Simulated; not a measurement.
Reaction (formal exchange of groups at the Si–O bond): `O[SiH2][O][AlH2]` + `CCCCCCl` → `CCC[SiH2]O` + `[AlH2][O]CCCl`

Isolated molecules relaxed with PBE0-D4/def2-TZVP; ΔE leaves out vibrations. CBS: MP2 limit from def2 TZ/QZ plus the TZ coupled-cluster correction, frozen cores. One conformer a species, not always the lowest.

`O[SiH2][O][AlH2]`:

Cartesian coordinates in Å:
```
O 2.119 -0.238 -0.520
Si 0.623 -0.912 -0.570
O -0.512 0.051 0.068
Al -1.596 1.196 0.657
H 2.551 -0.169 0.331
H 0.357 -1.127 -2.009
H 0.609 -2.188 0.192
H -1.095 2.170 1.795
H -3.055 1.217 0.055
```

`CCCCCCl`:

```xyz
17

C     0.286   -1.322    2.173
C    -0.516   -0.862    0.968
C     0.252    0.103    0.081
C    -0.548    0.563   -1.125
C     0.183    1.530   -2.025
Cl    1.601    0.777   -2.819
H     1.205   -1.827    1.864
H    -0.283   -2.017    2.794
H     0.574   -0.474    2.801
H    -1.446   -0.388    1.304
H    -0.818   -1.733    0.374
H     1.178   -0.372   -0.260
H     0.556    0.977    0.670
H    -1.462    1.069   -0.787
H    -0.872   -0.301   -1.714
H    -0.456    1.890   -2.831
H     0.565    2.387   -1.469
```

`CCC[SiH2]O`:

Cartesian coordinates in Å:
```
C 1.207 0.128 -1.306
C 0.545 -0.971 -0.492
C 0.208 -0.558 0.941
Si -1.058 0.810 1.116
O -2.438 0.484 0.266
H 0.561 1.004 -1.413
H 1.460 -0.219 -2.311
H 2.130 0.469 -0.829
H 1.204 -1.846 -0.472
H -0.369 -1.303 -0.997
H 1.118 -0.243 1.469
H -0.179 -1.421 1.496
H -1.478 0.921 2.536
H -0.490 2.118 0.676
H -2.422 0.627 -0.680
```

`[AlH2][O]CCCl`:

```xyz
11

Al   -1.958    1.040   -0.671
O    -0.797    0.365    0.358
C     0.115   -0.685    0.224
C     1.511   -0.161    0.489
Cl    2.695   -1.484    0.386
H    -2.115    0.433   -2.125
H    -2.789    2.240   -0.078
H    -0.115   -1.471    0.952
H     0.082   -1.140   -0.775
H     1.577    0.270    1.487
H     1.794    0.591   -0.247
```

| species | CCSD(T)/def2-TZVPP energy (Eh) |
| --- | --- |
| `O[SiH2][O][AlH2]` | -684.46718 |
| `CCCCCCl` | -656.52533 |
| `CCC[SiH2]O` | -484.35619 |
| `[AlH2][O]CCCl` | -856.56313 |

Problem. Work out ΔE.

Solution. ΔE = (-484.35619) + (-856.56313) − (-684.46718) − (-656.52533) = 0.07319 Eh = +45.9 kcal/mol. CCSD(T)/CBS gives +46.4 kcal/mol.

Largest T1 diagnostic among the species: 0.012.

In def2-TZVPP, CCSD(T) changes the Hartree–Fock value by −2.9 kcal/mol (the triples alone add −0.6 kcal/mol) and MP2 changes it by −1.1 kcal/mol. From PBE to PBE0 (25 % exact exchange), in def2-TZVPP and without D4, ΔE moves by +2.1 kcal/mol.

Wall times of runs on species here (9 to 17 atoms): PBE0-D4/def2-TZVPP single point (4 runs), 3.5 to 4.4 s each on 2 to 4 threads, plus one NVIDIA H100 GPU for one of the runs; PBE0-D4/def2-TZVP relaxation (4 runs), 11 to 75 s each on 2 to 4 threads, plus one NVIDIA H100 GPU for one of the runs; CCSD(T)/def2-TZVPP single point (4 runs), 13 s to 10 min each on 2 to 4 threads, plus one NVIDIA H100 GPU for one of the runs; PBE0-D4/def2-TZVP vibrational analysis (2 runs), 2.1 to 3.1 min each on 2 to 4 threads. They ran on various AMD EPYC and Arm Neoverse processors. The hosts and some GPUs were shared, so the times are rough. The program was a development build.
